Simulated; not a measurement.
Nudged elastic band run: BrCl$_{4}$H$_{3}$NTa

input.yaml

```yaml
crystal:
  periodic: [false, false, false]
  atoms:
    - { symbol: Ta, position_ang: [0.029319, 0.424558, -0.039316] }
    - { symbol: "N", position_ang: [1.955768, 0.514978, 0.129249] }
    - { symbol: H, position_ang: [2.435862, 0.636347, 1.003764] }
    - { symbol: H, position_ang: [2.591207, 0.401325, -0.640955] }
    - { symbol: Cl, position_ang: [-0.063242, 0.753102, 2.292158] }
    - { symbol: Cl, position_ang: [0.37456, 0.075656, -2.344077] }
    - { symbol: Cl, position_ang: [-1.144816, 2.386517, -0.438329] }
    - { symbol: Cl, position_ang: [-1.03214, -1.644585, 0.163916] }
    - { symbol: Br, position_ang: [2.777562, -3.544381, 1.132932] }
    - { symbol: H, position_ang: [1.378921, -3.533316, 0.961659] }
basis:
  gaussian: { orbitals: def2-SVP }
hamiltonian:
  xc: hf
neb:
  order_check: false
  images: 9
  f_tol: 0.05
  max_iterations: 58
  final_atoms:
    - { symbol: Ta, position_ang: [0.01364787, -0.61261048, 0.17997609] }
    - { symbol: "N", position_ang: [2.27509364, 0.06578578, 0.27534175] }
    - { symbol: H, position_ang: [2.43714161, 0.68035455, 1.05897271] }
    - { symbol: H, position_ang: [2.54057478, 0.56104482, -0.56248937] }
    - { symbol: Cl, position_ang: [0.07427014, -0.07369324, 2.48064797] }
    - { symbol: Cl, position_ang: [0.56643951, -0.98704262, -2.0860356] }
    - { symbol: Cl, position_ang: [-0.27419766, 1.68198889, -0.3068181] }
    - { symbol: Cl, position_ang: [-2.19149761, -1.22304254, 0.06382177] }
    - { symbol: Br, position_ang: [0.96405635, -2.90030556, 0.74320733] }
    - { symbol: H, position_ang: [2.89747237, -0.72227859, 0.37437644] }
  initial_path:
    images:
      - { positions_ang: [[0.029319, 0.424558, -0.039316], [1.955768, 0.514978, 0.129249], [2.435862, 0.636347, 1.003764], [2.591207, 0.401325, -0.640955], [-0.063242, 0.753102, 2.292158], [0.37456, 0.075656, -2.344077], [-1.144816, 2.386517, -0.438329], [-1.03214, -1.644585, 0.163916], [2.777562, -3.544381, 1.132932], [1.378921, -3.533316, 0.961659]] }
      - { positions_ang: [[0.02366424, 0.33622925, -0.03724905], [2.06642166, 0.4188042, 0.11487708], [2.55331241, 0.41437069, 0.96960263], [2.68378763, 0.43373452, -0.64910463], [-0.06729664, 0.59466882, 2.321621], [0.31676913, 0.06150329, -2.37474871], [-1.17129713, 2.32845264, -0.36145406], [-1.0634542, -1.7518171, 0.11333231], [2.40774641, -3.31156329, 1.201062], [1.55334749, -3.05418202, 0.92306243]] }
      - { positions_ang: [[0.01800949, 0.24790051, -0.03518211], [2.17707532, 0.32263039, 0.10050515], [2.67076281, 0.19239438, 0.93544126], [2.77636826, 0.46614403, -0.65725426], [-0.07135129, 0.43623565, 2.351084], [0.25897826, 0.04735057, -2.40542041], [-1.19777825, 2.27038827, -0.28457912], [-1.09476841, -1.85904919, 0.06274862], [2.03793082, -3.07874557, 1.269192], [1.72777398, -2.57504804, 0.88446586]] }
      - { positions_ang: [[0.01235473, 0.15957176, -0.03311516], [2.28772897, 0.22645659, 0.08613323], [2.78821322, -0.02958193, 0.90127989], [2.8689489, 0.49855355, -0.66540388], [-0.07540593, 0.27780247, 2.38054701], [0.20118739, 0.03319786, -2.43609212], [-1.22425938, 2.21232391, -0.20770418], [-1.12608261, -1.96628129, 0.01216493], [1.66811523, -2.84592786, 1.337322], [1.90220047, -2.09591405, 0.84586929]] }
      - { positions_ang: [[0.00669998, 0.07124302, -0.03104821], [2.39838263, 0.13028278, 0.0717613], [2.90566362, -0.25155825, 0.86711852], [2.96152953, 0.53096307, -0.67355351], [-0.07946057, 0.1193693, 2.41001001], [0.14339652, 0.01904514, -2.46676383], [-1.2507405, 2.15425955, -0.13082924], [-1.15739681, -2.07351339, -0.03841876], [1.29829964, -2.61311015, 1.405452], [2.07662697, -1.61678007, 0.80727271]] }
      - { positions_ang: [[0.00104522, -0.01708573, -0.02898126], [2.50903629, 0.03410898, 0.05738938], [3.02311403, -0.47353456, 0.83295715], [3.05411016, 0.56337258, -0.68170314], [-0.08351522, -0.03906388, 2.43947301], [0.08560565, 0.00489243, -2.49743554], [-1.27722163, 2.09619518, -0.0539543], [-1.18871102, -2.18074549, -0.08900245], [0.92848405, -2.38029243, 1.473582], [2.25105346, -1.13764609, 0.76867614]] }
      - { positions_ang: [[0.00356575, -0.13619068, 0.01281021], [2.46224776, 0.04044434, 0.10097985], [2.90591954, -0.24275674, 0.87816026], [2.95140309, 0.56290703, -0.65786038], [-0.05195814, -0.04598975, 2.447708], [0.18177243, -0.19349458, -2.41515555], [-1.07661684, 2.01335393, -0.10452706], [-1.38926833, -1.9892049, -0.0584376], [0.93559851, -2.48429506, 1.32750707], [2.38033724, -1.05457259, 0.6898162]] }
      - { positions_ang: [[0.00608628, -0.25529563, 0.05460168], [2.41545923, 0.0467797, 0.14457033], [2.78872506, -0.01197892, 0.92336337], [2.84869601, 0.56244148, -0.63401763], [-0.02040107, -0.05291562, 2.455943], [0.2779392, -0.39188159, -2.33287556], [-0.87601204, 1.93051267, -0.15509982], [-1.58982565, -1.79766431, -0.02787276], [0.94271297, -2.58829768, 1.18143213], [2.50962102, -0.97149909, 0.61095626]] }
      - { positions_ang: [[0.00860681, -0.37440058, 0.09639315], [2.3686707, 0.05311506, 0.1881608], [2.67153058, 0.21879891, 0.96856648], [2.74598893, 0.56197592, -0.61017488], [0.011156, -0.0598415, 2.46417799], [0.37410597, -0.5902686, -2.25059557], [-0.67540725, 1.84767141, -0.20567258], [-1.79038297, -1.60612372, 0.00269208], [0.94982743, -2.69230031, 1.0353572], [2.6389048, -0.88842559, 0.53209632]] }
      - { positions_ang: [[0.01112734, -0.49350553, 0.13818462], [2.32188217, 0.05945042, 0.23175127], [2.55433609, 0.44957673, 1.0137696], [2.64328185, 0.56151037, -0.58633212], [0.04271307, -0.06676737, 2.47241298], [0.47027274, -0.78865561, -2.16831558], [-0.47480246, 1.76483015, -0.25624534], [-1.99094029, -1.41458313, 0.03325693], [0.95694189, -2.79630293, 0.88928226], [2.76818858, -0.80535209, 0.45323638]] }
      - { positions_ang: [[0.01364787, -0.61261048, 0.17997609], [2.27509364, 0.06578578, 0.27534175], [2.43714161, 0.68035455, 1.05897271], [2.54057478, 0.56104482, -0.56248937], [0.07427014, -0.07369324, 2.48064797], [0.56643951, -0.98704262, -2.0860356], [-0.27419766, 1.68198889, -0.3068181], [-2.19149761, -1.22304254, 0.06382177], [0.96405635, -2.90030556, 0.74320733], [2.89747237, -0.72227859, 0.37437644]] }
```

Run as:

```bash
$ dft run input.yaml --threads 4 --pin off --max-ram 5120MiB --backend cpu --events-out ev --progress --plain --runs-dir out
```

Output, in part (warnings, iteration lines, the closing report on the highest movable image, with atoms numbered from 0):

```
NEB end point (image 0): max|allowed force component| = 2.177e-2 eV/Å (the criterion of neb.relax_end_points is 1.000e-2)
NEB end point (image 10): max|allowed force component| = 4.918e-3 eV/Å (the criterion of neb.relax_end_points is 1.000e-2)
NEB iter   1: max|band force component| = 1.195e2 eV/Å  barrier→ = 31.4533 eV  barrier← = 32.6555 eV  Δτ_max = 0.2000 Å  (578 SCF iters)
NEB iter   2: max|band force component| = 2.418e1 eV/Å  barrier→ = 4.9986 eV  barrier← = 6.2008 eV  Δτ_max = 0.2000 Å  (397 SCF iters)
NEB iter   3: max|band force component| = 1.663e1 eV/Å  barrier→ = 2.8067 eV  barrier← = 4.0089 eV  Δτ_max = 0.2000 Å  (388 SCF iters)
NEB iter   4: max|band force component| = 5.949e0 eV/Å  barrier→ = 1.8792 eV  barrier← = 3.0813 eV  Δτ_max = 0.2000 Å  (377 SCF iters)
NEB iter   5: max|band force component| = 3.335e0 eV/Å  barrier→ = 1.5378 eV  barrier← = 2.7399 eV  Δτ_max = 0.2000 Å  (370 SCF iters)
NEB iter   6: max|band force component| = 2.737e0 eV/Å  barrier→ = 1.1831 eV  barrier← = 2.3853 eV  Δτ_max = 0.2000 Å  (374 SCF iters)
NEB iter   7: max|band force component| = 1.425e0 eV/Å  barrier→ = 1.0681 eV  barrier← = 2.2702 eV  Δτ_max = 0.2000 Å  (371 SCF iters)
NEB iter   8: max|band force component| = 2.042e0 eV/Å  barrier→ = 0.9589 eV  barrier← = 2.1610 eV  Δτ_max = 0.0995 Å  (369 SCF iters)
NEB iter   9: max|band force component| = 5.234e-1 eV/Å  barrier→ = 0.8795 eV  barrier← = 2.0816 eV  Δτ_max = 0.1984 Å  (366 SCF iters)
NEB iter  10: max|band force component| = 5.398e-1 eV/Å  barrier→ = 0.8569 eV  barrier← = 2.0591 eV  Δτ_max = 0.1017 Å  (367 SCF iters)
NEB iter  11: max|band force component| = 5.361e-1 eV/Å  barrier→ = 0.8407 eV  barrier← = 2.0428 eV  Δτ_max = 0.1004 Å  (368 SCF iters)
NEB iter  12: max|band force component| = 4.511e-1 eV/Å  barrier→ = 0.8350 eV  barrier← = 2.0372 eV  CI = image 6  Δτ_max = 0.1005 Å  (365 SCF iters)
NEB iter  13: max|band force component| = 7.441e-1 eV/Å  barrier→ = 0.8981 eV  barrier← = 2.1002 eV  CI = image 6  Δτ_max = 0.0503 Å  (363 SCF iters)
NEB iter  14: max|band force component| = 6.737e-1 eV/Å  barrier→ = 0.8938 eV  barrier← = 2.0959 eV  CI = image 6  Δτ_max = 0.1010 Å  (368 SCF iters)
NEB iter  15: max|band force component| = 6.196e-1 eV/Å  barrier→ = 0.8814 eV  barrier← = 2.0836 eV  CI = image 6  Δτ_max = 0.2000 Å  (365 SCF iters)
NEB iter  16: max|band force component| = 9.645e-1 eV/Å  barrier→ = 0.8474 eV  barrier← = 2.0496 eV  CI = image 6  Δτ_max = 0.2000 Å  (362 SCF iters)
NEB iter  17: max|band force component| = 1.533e0 eV/Å  barrier→ = 0.7898 eV  barrier← = 1.9919 eV  CI = image 6  Δτ_max = 0.2000 Å  (363 SCF iters)
NEB iter  18: max|band force component| = 2.211e0 eV/Å  barrier→ = 0.7937 eV  barrier← = 1.9959 eV  CI = image 6  Δτ_max = 0.1981 Å  (365 SCF iters)
NEB iter  19: max|band force component| = 3.342e-1 eV/Å  barrier→ = 0.9094 eV  barrier← = 2.1115 eV  CI = image 6  Δτ_max = 0.0765 Å  (359 SCF iters)
NEB iter  20: max|band force component| = 1.929e-1 eV/Å  barrier→ = 0.8955 eV  barrier← = 2.0976 eV  CI = image 6  Δτ_max = 0.0864 Å  (371 SCF iters)
NEB iter  21: max|band force component| = 1.086e-1 eV/Å  barrier→ = 0.8900 eV  barrier← = 2.0921 eV  CI = image 6  Δτ_max = 0.0724 Å  (371 SCF iters)
NEB iter  22: max|band force component| = 1.060e-1 eV/Å  barrier→ = 0.8874 eV  barrier← = 2.0896 eV  CI = image 6  Δτ_max = 0.0523 Å  (368 SCF iters)
NEB iter  23: max|band force component| = 9.706e-2 eV/Å  barrier→ = 0.8871 eV  barrier← = 2.0892 eV  CI = image 6  Δτ_max = 0.0654 Å  (365 SCF iters)
NEB iter  24: max|band force component| = 8.765e-2 eV/Å  barrier→ = 0.8870 eV  barrier← = 2.0892 eV  CI = image 6  Δτ_max = 0.0642 Å  (319 SCF iters)
NEB iter  25: max|band force component| = 6.180e-2 eV/Å  barrier→ = 0.8870 eV  barrier← = 2.0892 eV  CI = image 6  Δτ_max = 0.0507 Å  (330 SCF iters)
NEB iter  26: max|band force component| = 4.260e-2 eV/Å  barrier→ = 0.8870 eV  barrier← = 2.0892 eV  CI = image 6  Δτ_max = 0.0000 Å  (688 SCF iters)
Total energy: -123058.29144279 eV, -4522.3087986167 hartree
Atom 0 at     0.028935    -0.094568     0.073457 Å, force     0.002215     0.000166     0.000365 eV/Å
Atom 1 at     2.100910     0.053668     0.304372 Å, force    -0.005063     0.001036     0.001900 eV/Å
Atom 2 at     2.472177     0.504050     1.125072 Å, force     0.001519    -0.000085    -0.000370 eV/Å
Atom 3 at     2.670543     0.262032    -0.499576 Å, force     0.001037     0.000056     0.001340 eV/Å
Atom 4 at     0.038002     0.123690     2.403505 Å, force     0.002127     0.000203    -0.000884 eV/Å
Atom 5 at     0.595564    -0.553794    -2.150284 Å, force    -0.001885    -0.001287     0.000105 eV/Å
Atom 6 at    -0.841473     1.967819    -0.339890 Å, force    -0.000949     0.001942    -0.000571 eV/Å
Atom 7 at    -1.762856    -1.549687     0.071390 Å, force     0.000651    -0.000628    -0.001651 eV/Å
Atom 8 at     1.765516    -2.879883     0.700854 Å, force     0.001538     0.003204    -0.000481 eV/Å
Atom 9 at     2.235683    -1.363126     0.532101 Å, force    -0.001190    -0.004608     0.000247 eV/Å
Dipole moment:     0.367092     0.831095    -0.078991 e Å
```

It converged. A vibrational analysis at the climbing image gives one clearly imaginary mode, 1285i cm⁻¹: a first-order saddle point. The orbitals stay closed-shell, which can raise the energy where a bond breaks towards radicals; this wasn't checked here.

Final band (atoms are numbered from 1 in the order of the input):

```
image  path coordinate (Å)  energy (kcal/mol)  Br9–H10 (Å)  Ta1–Br9 (Å)  N2–H10 (Å)
    0                 0.00                0.0         1.41         4.97        4.17
    1                 0.73                0.2         1.41         5.03        3.72
    2                 1.46                1.2         1.41         5.19        3.13
    3                 2.20                1.6         1.41         5.04        2.78
    4                 2.93                3.0         1.41         4.46        2.48
    5                 3.67                7.5         1.41         3.89        2.15
    6                 4.41               20.5         1.60         3.34        1.44
    7                 4.89               -1.5         2.00         3.06        1.06
    8                 5.38              -19.2         2.30         2.70        1.01
    9                 5.87              -26.1         2.66         2.57        1.01
   10                 6.36              -27.7         2.94         2.54        1.01
```

Run time: 11 min on 4 threads of Arm Neoverse V2, with other jobs on the host, peak memory 0.65 GiB.
